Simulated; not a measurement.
Worked example: CH5GaO2 + CH6GeO2 → CH5GaO3 + CH6GeO

Species: CH5GaO2 `C[O][GaH][OH]`, singlet; CH6GeO2 `C[O][GeH2][OH]`, singlet; CH5GaO3 `C[O][Ga]([OH])[OH]`, singlet; CH6GeO `C[O][GeH3]`, singlet. The partners trade H for OH: Ga–H and Ge–OH bonds give way to Ga–OH and Ge–H.

Shapes, held fixed at every level: PBE0-D4/def2-TZVP. Flexible molecules stand in one conformer, not always the lowest. Programs: an electronic-structure code. Electronic energies: no zero-point or thermal term.

At CCSD(T)/def2-TZVPP; 1 Eh = 2625.50 kJ/mol:

```
species   energy (Eh)
CH5GaO2  -2114.813751
CH6GeO2  -2267.542037
CH5GaO3  -2189.990988
 CH6GeO  -2192.370214
```

Work out ΔE of the reaction at this level.


1. Products less reactants: (-2189.990988) + (-2192.370214) − [(-2114.813751) + (-2267.542037)] = -0.005414 Eh = -14.2 kJ/mol.

Other levels give -14.4 (CCSD/def2-TZVPP) to -9.2 kJ/mol (PBE-D4/def2-TZVPP). No measured value is set beside it here. Relativity is left out for Ga, Ge unless named. Correlated rows may include outer-core shells of Ga, Ge, which these sets cover unevenly.

Timing: 27 timed runs behind this (inputs of 9 to 10 atoms) took 1.4 s to 2.4 min of wall time each (median 4.1 s), on 2 to 4 threads of AMD EPYC 7R13 (where recorded), plus one NVIDIA H100 GPU for 3 of the runs. Some hosts and some GPUs were shared with other jobs. The program was a development build.
